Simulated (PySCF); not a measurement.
Whole molecules of the series GeF4 to GeH4, in which H takes the place of F. Gas-phase values, no solvent. Strings in code marks are SMILES. All members: neutral, multiplicity 1. Level: B3LYP-D3(BJ)/def2-TZVP (PySCF), beside PBE-D3(BJ)/def2-TZVP // B3LYP-D3(BJ)/def2-TZVP (PySCF) at the same geometries. B3LYP has the VWN-RPA correlation part, as in Gaussian.  Orbital energies are measured against the vacuum level.

| species | HOMO, PBE (eV) | HOMO, B3LYP-D3(BJ) (eV) |
|---|---|---|
| `[F][Ge]([F])([F])[F]` | -10.48 | -12.36 |
| `[F][GeH]([F])[F]` | -9.59 | -11.13 |
| `[F][GeH2][F]` | -8.46 | -9.86 |
| `[GeH4]` | -8.35 | withheld |
| `[F][GeH3]` | -8.14 | -9.48 |

Q: Fit y = a + b·x, y being the HOMO at the first level, to the 4 complete rows by least squares, with x = the PBE value in eV. Give a, b and the rms residual, and predict the withheld value.

A: Means of the 4 rows: x̄ = -9.1675, ȳ = -10.707 eV. Σ(x − x̄)² = 3.4575 and Σ(x − x̄)(y − ȳ) = 4.2083, so b = 1.217 and a = ȳ − b·x̄ = 0.450 eV. The rms residual is 0.055 eV. At x = -8.35 the line gives -9.71 eV. The run for `[GeH4]` gave -9.45 eV, so the line is off by 0.26 eV, more than twice the rms residual.

Codes: PySCF.
